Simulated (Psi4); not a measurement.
disilazane (H7NSi2), singlet, at a GFN2-xTB geometry.

Here is a job for Psi4.
```
memory 2 GB

molecule {
0 1
  Si    1.49303295   -0.29467355    0.37775681
  N     0.07177708   -0.11245754   -0.59500001
  Si   -1.52266963    0.35803387   -0.10940318
  H     2.60085977   -0.44841929   -0.56612732
  H     1.61644865    0.91435503    1.18804151
  H     1.41022821   -1.47096761    1.25316965
  H     0.11743383   -0.57014488   -1.49085173
  H    -2.18929653   -0.69189990    0.67169837
  H    -2.25767966    0.60314487   -1.35098125
  H    -1.38552039    1.56409001    0.70310006
}

set basis sto-3g

energy('scf')
print_variables()
```

Q: What is the computed total energy (HF/STO-3G in Psi4 1.11)?

A: -629.0498 Eh

Q: What number of basis functions does HF/STO-3G give?

A: 30

Q: Predict the dipole moment from HF/STO-3G.

A: 0.42 D

Q: Give the nuclear repulsion energy at the level HF/STO-3G.

A: 157.3142 Eh
